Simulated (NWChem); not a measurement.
System meant: AlNH₄OF₂; SMILES of its parts N.[OH][Al]([F])[F]

Input file for NWChem:

```
start job
memory heap 200 mb stack 900 mb global 1100 mb
geometry units angstroms noautoz
  Al    -0.052814     0.086875     0.239455
  F      1.243146    -0.684386     1.002623
  F     -1.572996    -0.422302     0.774790
  O      0.143284     1.714866    -0.312546
  H      0.159666     2.468438     0.294985
  N      0.019936    -0.736368    -1.598595
  H     -0.848698    -1.236004    -1.833392
  H      0.808672    -1.389930    -1.698824
  H      0.146090     0.037793    -2.267289
end
basis spherical
  * library def2-svp
end
dft
  xc b3lyp
  iterations 4
  mulliken
end
task dft energy
```

End of the output:

```
    Atom       Charge   Shell Charges
 -----------   ------   -------------------------------------------------------
    1 Al  13    12.67   2.00  1.92  0.44  0.15  5.81  0.94  0.59  0.81
    2 F    9     9.27   1.98  1.01  0.78  3.22  2.28  0.00
    3 F    9     9.27   1.98  1.01  0.78  3.22  2.28  0.00
    4 O    8     8.28   1.97  0.87  0.61  2.73  2.09  0.01
    5 H    1     0.92   0.56  0.18  0.18
    6 N    7     6.93   1.97  0.70  0.41  2.22  1.61  0.03
    7 H    1     0.89   0.58  0.19  0.11
    8 H    1     0.89   0.58  0.19  0.11
    9 H    1     0.89   0.58  0.19  0.12

 center of mass
 --------------
 x =  -0.00028537 y =  -0.12705543 z =   0.06814467

 moments of inertia (a.u.)
 ------------------
         561.483284930699           0.000000000000           0.000000000002
           0.000000000000         538.501210642324          -0.000000000004
           0.000000000002          -0.000000000004         579.253203550772

     Multipole analysis of the density
     ---------------------------------

     L   x y z        total         alpha         beta         nuclear
     -   - - -        -----         -----         ----         -------
     0   0 0 0     -0.000000    -25.000000    -25.000000     50.000000

     1   1 0 0      0.004661      0.002330      0.002330      0.000000
     1   0 1 0      1.388873      0.694437      0.694437      0.000000
     1   0 0 1     -1.324649     -0.662324     -0.662324      0.000000

     2   2 0 0    -29.157653    -81.760318    -81.760318    134.362983
     2   1 1 0      0.013474     -0.000317     -0.000317      0.014108
     2   1 0 1     -0.100040      0.054885      0.054885     -0.209810
     2   0 2 0    -26.762509    -92.339612    -92.339612    157.916716
     2   0 1 1     -3.477936      0.610756      0.610756     -4.699448
     2   0 0 2    -14.832196    -85.977000    -85.977000    157.121804

 ------------------------------------------------------------------------
 dft energy failed                                                                                  0
 ------------------------------------------------------------------------
 ------------------------------------------------------------------------
  current input line :
    22: task dft energy
 ------------------------------------------------------------------------
 ------------------------------------------------------------------------
 This type of error is most commonly associated with calculations not reaching convergence criteria
 ------------------------------------------------------------------------
 For more information see the NWChem manual at https://nwchemgit.github.io

0:dft energy failed:Received an Error in Communication
```

Q: Find the fault in this run and fix the input.

A: The run did not converge; its last values are not results. Cause: the SCF was allowed too few iterations. This input runs:
```
start job
memory heap 200 mb stack 900 mb global 1100 mb
geometry units angstroms noautoz
  Al    -0.052814     0.086875     0.239455
  F      1.243146    -0.684386     1.002623
  F     -1.572996    -0.422302     0.774790
  O      0.143284     1.714866    -0.312546
  H      0.159666     2.468438     0.294985
  N      0.019936    -0.736368    -1.598595
  H     -0.848698    -1.236004    -1.833392
  H      0.808672    -1.389930    -1.698824
  H      0.146090     0.037793    -2.267289
end
basis spherical
  Al library def2-svp
  F library def2-svp
  O library def2-svp
  H library def2-svp
  N library def2-svp
end
dft
  xc b3lyp
  iterations 150
  mulliken
end
task dft energy
```
It converges to -574.44068 Ha (B3LYP/def2-SVP).
